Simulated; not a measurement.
Question: These are the eigenvalues of the occupied orbitals of an atom or ion with whole-number occupations (eV). Calculated with a radial shooting solver on a logarithmic mesh with Libxc functionals: non-relativistic Kohn-Sham, PBE, spin-polarised, spherical densities, point nucleus.

1s: -120773.7
2s: -24354.50
2p: -23747.05
3s: -8879.841
3p: -8592.707
3d: -8070.030
4s: -4446.203
4p: -4313.433

Which element is it, and in what charge state? The configuration may be excited. Open shells, if any, are filled with parallel spins first.

Answer: Z = 99, einsteinium, charge +63: Es63+ in [Kr]. The list shows which subshells hold electrons but not how many an open one holds; the 1s level, -4438.4 hartree, gives Z - s = 94.2 by -(Z - s)^2/2, which with screening narrows Z to a few neighbours, and the depths of the outer levels then fix element, charge and occupations together.

Cost: the calculation behind this took 0.18 s of wall time on one thread (processor not recorded).
